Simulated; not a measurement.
Reactions of `O[SiH2]C=C[SiH3]`.

Isolated molecules relaxed with PBE0-D4/def2-TZVP; ΔE leaves out vibrations. CCSD(T)/CBS is the MP2 limit (def2-TZVPP, def2-QZVPP) plus CCSD(T) − MP2 in def2-TZVPP, frozen cores. This one scheme is used for every species. Double bonds are as drawn, so ΔE can hold a change between cis and trans. Functionals use def2-TZVPP. def2 core potentials past Kr. For Ge, Sn outer-core shells are correlated without core-valence functions, which leaves a few kJ/mol of doubt a bond. Scalar relativity is left out up to krypton. One conformer a species, not always the lowest.

```json
{"reaction": "`O[SiH2]/C=C/[SiH3]` + H–F → `F[SiH2]/C=C/[SiH3]` + H₂O", "CCSD(T)/CBS(def2) (kcal/mol)": "?"}
{"reaction": "`O[SiH2]/C=C/[SiH3]` + `CC[SiH]1CO1` → `C[SiH2]/C=C/[SiH3]` + `OC[SiH]1CO1`", "CCSD(T)/CBS(def2) (kcal/mol)": "38.4"}
{"reaction": "`O[SiH2]/C=C/[SiH3]` + NH₃ → `N[SiH2]/C=C/[SiH3]` + H₂O", "CCSD(T)/CBS(def2) (kcal/mol)": "9.7"}
{"reaction": "`O[SiH2]/C=C/[SiH3]` + `CO[SiH2]S` → `CO[SiH2]S[SiH2]O` + `C=C[SiH3]`", "CCSD(T)/CBS(def2) (kcal/mol)": "?"}
{"reaction": "`O[SiH2]/C=C/[SiH3]` + `O[SiH2]S` → `O[SiH2]O[SiH2]S` + `C=C[SiH3]`", "CCSD(T)/CBS(def2) (kcal/mol)": "-30.5"}
{"reaction": "`O[SiH2]/C=C/[SiH3]` + `[CH3][SnH3]` → `[CH3][SnH2][SiH3]` + `C=C[SiH2]O`", "CCSD(T)/CBS(def2) (kcal/mol)": "-7.5"}
{"reaction": "`O[SiH2]/C=C/[SiH3]` + `[NH2][Al]([OH])[SH]` → `[NH2][Al]([SH])[O][SiH3]` + `C=C[SiH2]O`", "CCSD(T)/CBS(def2) (kcal/mol)": "?"}
{"reaction": "`O[SiH2]/C=C/[SiH3]` + `[OH][GeH2][F]` → `[F][GeH2][O][SiH3]` + `C=C[SiH2]O`", "CCSD(T)/CBS(def2) (kcal/mol)": "-23.9"}
{"reaction": "`O[SiH2]/C=C/[SiH3]` + CH₃OH → `CO/C=C/[SiH3]` + silanol", "CCSD(T)/CBS(def2) (kcal/mol)": "8.6"}
{"reaction": "`O[SiH2]/C=C/[SiH3]` + `C[SiH2]N` → `C[SiH2]N[SiH2]O` + `C=C[SiH3]`", "CCSD(T)/CBS(def2) (kcal/mol)": "-18.3"}
```

Problem. Fill in the missing values. (Estimate.)

Solution. The program gave: `O[SiH2]/C=C/[SiH3]` + H–F → `F[SiH2]/C=C/[SiH3]` + H₂O: -10.5 kcal/mol; `O[SiH2]/C=C/[SiH3]` + `CO[SiH2]S` → `CO[SiH2]S[SiH2]O` + `C=C[SiH3]`: -20.6 kcal/mol; `O[SiH2]/C=C/[SiH3]` + `[NH2][Al]([OH])[SH]` → `[NH2][Al]([SH])[O][SiH3]` + `C=C[SiH2]O`: -27.0 kcal/mol.

Largest T1 diagnostic: 0.013, for `OC[SiH]1CO1`.

Wall times of runs on species here (2 to 15 atoms): PBE0-D4/def2-TZVPP single point (26 runs), 0.15 to 5.5 s each on 2 to 4 threads, plus one NVIDIA H100 GPU for one of the runs; PBE0-D4/def2-TZVP relaxation (26 runs), 0.76 to 87 s each on 2 to 4 threads, plus one NVIDIA H100 GPU for 2 of the runs; MP2/def2-QZVPP single point (20 runs), 4.3 to 40 s each on 2 to 4 threads, plus one NVIDIA H100 GPU for one of the runs; PBE0-D4/def2-TZVP vibrational analysis (25 runs), 0.8 s to 5.7 min each on 2 to 4 threads, plus one NVIDIA H100 GPU for one of the runs. They ran on various AMD EPYC, Arm Neoverse and Intel Xeon processors (where recorded). Some hosts and some GPUs were shared, so the times are rough. The program was a development build.
